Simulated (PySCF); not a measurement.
Electron correlation in S (sulfur, neutral)

[Ne] 3s2 3p4, high-spin 3P determinant. All numbers are calculated (PySCF 2.14, no relativity, point nucleus, in dyall-acv3z). Frozen: 1s2; 14 electrons correlated; the 18 highest virtual orbitals of each spin left out.

| level | correlation energy (mhartree) |
| --- | --- |
| CCSD | -451.58 |
| (T) | -8.16 |
| CCSD(T) | -459.74 |

Diagnostics: T1 = 0.0078, D1 = 0.0351, largest double amplitude 0.038.

Q: Is a single reference adequate?

A: Yes: T1 lies below 0.03 and no double amplitude reaches 0.07.
